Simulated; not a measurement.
Tuning the range parameter of LC-ωPBE so that −HOMO meets the ionisation energy; basis def2-SVP. System: (Me)2Ti(OSiH2)2O (C₂H₁₀O₃Si₂Ti). Total charge 0; singlet. Geometry: PBE-D4/def2-SVP. The ionised state is a doublet.

Geometry of the singlet:

Cartesian coordinates in Å:
```
Ti 0.460 -0.167 -0.536
C 2.180 0.889 -1.009
C 0.269 -1.771 -1.835
O -0.988 0.904 -0.626
Si -2.118 1.362 0.540
O -1.711 0.614 1.986
Si -0.493 -0.422 2.492
O 0.513 -0.736 1.175
H 3.060 0.221 -0.880
H 2.116 1.204 -2.075
H 2.313 1.790 -0.374
H 0.174 -1.384 -2.874
H -0.614 -2.402 -1.603
H 1.188 -2.394 -1.762
H -2.063 2.847 0.726
H -3.480 0.901 0.118
H -1.106 -1.705 2.964
H 0.301 0.247 3.572
```

| ω (1/bohr) | HOMO (eV) | LUMO (eV) | vertical IE (eV) | HOMO + IE (eV) |
| --- | --- | --- | --- | --- |
| 0.1 | -7.69 | -1.30 | 8.90 | 1.21 |
| 0.15 | -8.37 | -0.75 | 9.12 | 0.75 |
| 0.2 | -8.96 | -0.32 | 9.33 | 0.37 |
| 0.3 | -9.92 | 0.28 | 9.69 | -0.23 |

Problem. Where does the tuning condition hold?

Solution. Near ω = 0.26 bohr⁻¹, by linear interpolation.

Cost: 8 timed runs behind this (inputs of 18 atoms) took 5.5 to 29 s of wall time each (median 9.8 s), on 2 threads of AMD EPYC 7R13. Launch command: `dft run in.yaml --threads 2 --pin off --events-out ev --progress --plain --max-ram 32768MiB --backend cpu`. The hosts were shared, so the times are rough. The program was a development build.
